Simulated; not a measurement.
Born–Oppenheimer molecular dynamics of ClH$_{3}$Sn (5 atoms, charge 0, multiplicity 1). It starts from a relaxed structure.

Level of theory: RKS PBE0-D4/def2-SVP.

```json
{
 "ensemble": "NVE (velocity Verlet)",
 "time step": "0.5 fs",
 "steps asked": "166",
 "starting velocities drawn for": "300 K",
 "seed": "495613"
}
```

First frame:

```xyz
5
Properties=species:S:1:pos:R:3
Sn 0.000 0.000 -0.051
Cl 0.000 0.000 2.308
H 1.640 0.000 -0.528
H -0.819 1.419 -0.529
H -0.819 -1.419 -0.529
```

(1) What does the run give?

(2) What happens to the structure?

(3) How do temperature and energy run in time?

Results:

(1) The run went to its last step.

```yaml
steps_done: 166
time_covered: 83 fs
mean_temperature_over_the_second_half: 146 K
spread_of_the_potential_energy_over_the_second_half: 4.8 meV per atom
mean_potential_energy_of_the_second_half_above_the_start: 12.0 meV per atom
```

The conserved energy stayed within 0.041 meV per atom of its start (net change 0.027 meV per atom), so the integration is sound. Over the second half the temperature averaged 0.49 of the 300 K drawn at the start: a run that starts near a minimum puts about half its kinetic energy into the potential. A run of 0.083 ps of so small a system gives no equilibrium averages.

(2) The same pairs are bonded in the first frame and the last. Pairs count as bonded within 1.25 times the sum of covalent radii (0.12 Å more for H–H). Another seed would give other details.

(3) 
```json
{"time (fs)": "0", "T (K)": "300", "potential energy less start (eV)": "0.000", "conserved less start (meV/atom)": "0.00"}
{"time (fs)": "6.5", "T (K)": "179", "potential energy less start (eV)": "0.047", "conserved less start (meV/atom)": "0.02"}
{"time (fs)": "13", "T (K)": "27", "potential energy less start (eV)": "0.106", "conserved less start (meV/atom)": "0.04"}
{"time (fs)": "19.5", "T (K)": "91", "potential energy less start (eV)": "0.081", "conserved less start (meV/atom)": "0.03"}
{"time (fs)": "26", "T (K)": "208", "potential energy less start (eV)": "0.036", "conserved less start (meV/atom)": "0.01"}
{"time (fs)": "32.5", "T (K)": "191", "potential energy less start (eV)": "0.042", "conserved less start (meV/atom)": "0.01"}
{"time (fs)": "39", "T (K)": "155", "potential energy less start (eV)": "0.056", "conserved less start (meV/atom)": "0.03"}
{"time (fs)": "45.5", "T (K)": "153", "potential energy less start (eV)": "0.057", "conserved less start (meV/atom)": "0.03"}
{"time (fs)": "52", "T (K)": "123", "potential energy less start (eV)": "0.069", "conserved less start (meV/atom)": "0.01"}
{"time (fs)": "58.5", "T (K)": "101", "potential energy less start (eV)": "0.077", "conserved less start (meV/atom)": "0.01"}
{"time (fs)": "65", "T (K)": "173", "potential energy less start (eV)": "0.049", "conserved less start (meV/atom)": "0.03"}
{"time (fs)": "71.5", "T (K)": "230", "potential energy less start (eV)": "0.027", "conserved less start (meV/atom)": "0.03"}
{"time (fs)": "78", "T (K)": "120", "potential energy less start (eV)": "0.070", "conserved less start (meV/atom)": "0.02"}
```

The run took 4.4 min on 1 thread of Arm Neoverse V2 (shared host), peak memory 0.12 GiB.
